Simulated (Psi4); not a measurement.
Input for Psi4:
```
memory 2 GB

molecule mol {
0 2
  C    -0.982806   -0.640317    0.009182
  C     0.008928    0.456806    0.003562
  H    -0.514694   -1.629554   -0.005653
  H    -1.602347   -0.538696    0.898221
  H    -1.628027   -0.524487   -0.859623
  O     1.198543    0.474226   -0.013676
}

set basis def2-svp
set reference uks

energy('b3lyp5')
print_variables()
```

Task: What is the computed number of basis functions (B3LYP5/def2-SVP (Psi4))?

Result: 57

Task: Estimate the nuclear repulsion energy for this input, which follows from the geometry alone.

Result: 63.0125 Eh

Task: What dipole moment does B3LYP5/def2-SVP give?

Result: 2.52 D

The dipole moment belongs to the state on which the SCF converged, which isn't shown to be the lowest.
